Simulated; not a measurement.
Reaction (formal exchange of groups at the Si–N bond): `CO[Si](N)(O)F` + BH₃ → `B[Si](O)(F)OC` + NH₃

Gas-phase electronic energies from the program, PBE0-D4/def2-TZVP geometries. CCSD(T)/CBS adds triple-zeta CCSD(T) − MP2 to the extrapolated MP2 energy (def2 sets, frozen cores). This one scheme is used for every species. Functionals use def2-TZVPP. B3LYP here is the variant with VWN-RPA as its local correlation; programs differ in this. Each species was taken in one conformer, which may not be the lowest.

```json
{"level": "PBE-D4", "ΔE (kJ/mol)": "76.9", "difference from CCSD(T)/CBS": "-18.4"}
{"level": "r2SCAN-D4", "ΔE (kJ/mol)": "93.8", "difference from CCSD(T)/CBS": "-1.5"}
{"level": "PBE0-D4", "ΔE (kJ/mol)": "87.0", "difference from CCSD(T)/CBS": "-8.3"}
{"level": "B3LYP-D4", "ΔE (kJ/mol)": "94.0", "difference from CCSD(T)/CBS": "-1.3"}
{"level": "ωB97X-V", "ΔE (kJ/mol)": "93.3", "difference from CCSD(T)/CBS": "-2.0"}
{"level": "ωB97M-V", "ΔE (kJ/mol)": "98.9", "difference from CCSD(T)/CBS": "3.6"}
{"level": "B2PLYP", "ΔE (kJ/mol)": "97.2", "difference from CCSD(T)/CBS": "1.9"}
{"level": "PBE", "ΔE (kJ/mol)": "75.8", "difference from CCSD(T)/CBS": "-19.5"}
{"level": "r2SCAN", "ΔE (kJ/mol)": "93.6", "difference from CCSD(T)/CBS": "-1.7"}
{"level": "PBE0", "ΔE (kJ/mol)": "86.2", "difference from CCSD(T)/CBS": "-9.1"}
{"level": "B3LYP", "ΔE (kJ/mol)": "92.3", "difference from CCSD(T)/CBS": "-3.0"}
{"level": "HF/def2-TZVPP", "ΔE (kJ/mol)": "112.7", "difference from CCSD(T)/CBS": "17.4"}
{"level": "MP2/def2-TZVPP", "ΔE (kJ/mol)": "102.8", "difference from CCSD(T)/CBS": "7.5"}
{"level": "SCS-MP2/def2-TZVPP", "ΔE (kJ/mol)": "102.4", "difference from CCSD(T)/CBS": "7.1"}
{"level": "CCSD/def2-TZVPP", "ΔE (kJ/mol)": "98.1", "difference from CCSD(T)/CBS": "2.8"}
{"level": "CCSD(T)/def2-TZVPP", "ΔE (kJ/mol)": "96.0", "difference from CCSD(T)/CBS": "0.7"}
{"level": "HF/def2-QZVPP", "ΔE (kJ/mol)": "113.4", "difference from CCSD(T)/CBS": "18.1"}
{"level": "MP2/def2-QZVPP", "ΔE (kJ/mol)": "102.7", "difference from CCSD(T)/CBS": "7.4"}
{"level": "SCS-MP2/def2-QZVPP", "ΔE (kJ/mol)": "102.3", "difference from CCSD(T)/CBS": "7.0"}
{"level": "HF/CBS(def2)", "ΔE (kJ/mol)": "113.5", "difference from CCSD(T)/CBS": "18.2"}
{"level": "MP2/CBS(def2)", "ΔE (kJ/mol)": "102.1", "difference from CCSD(T)/CBS": "6.8"}
{"level": "CCSD/CBS(def2)", "ΔE (kJ/mol)": "97.4", "difference from CCSD(T)/CBS": "2.1"}
{"level": "CCSD(T)/CBS", "ΔE (kJ/mol)": "95.3", "difference from CCSD(T)/CBS": "0"}
```

Largest T1 diagnostic among the species: 0.012.

From PBE to PBE0 (25 % exact exchange), in def2-TZVPP and without D4, ΔE moves by +10.4 kJ/mol. In def2-TZVPP, CCSD(T) changes the Hartree–Fock value by −16.7 kJ/mol (the triples alone add −2.1 kJ/mol) and MP2 changes it by −9.9 kJ/mol.

CCSD(T)/CBS has its own doubt, a few kJ/mol and more with outer-core shells, so smaller differences from it don't rank the levels.

Wall-clock times of runs on species here (4 to 12 atoms): B97M-V/def2-TZVPP single point (3 runs), 1.1 to 8.5 s each on 2 to 4 threads; PBE-D4/def2-TZVPP single point (4 runs), 0.65 to 2.9 s each on 2 to 4 threads; B3LYP-D4/def2-TZVPP single point (4 runs), 0.55 to 5.5 s each on 2 to 4 threads; CCSD(T)/def2-QZVPP single point (2 runs), 4.6 to 10 s each on 2 threads; MP2/def2-QZVPP single point (2 runs), 24 to 27 s each on 4 threads; CCSD(T)/def2-TZVPP single point (4 runs), 0.85 s to 5.5 min each on 2 to 4 threads. They ran on various AMD EPYC, Arm Neoverse and Intel Xeon processors (where recorded). Some hosts were shared with other jobs. The program was a development build.
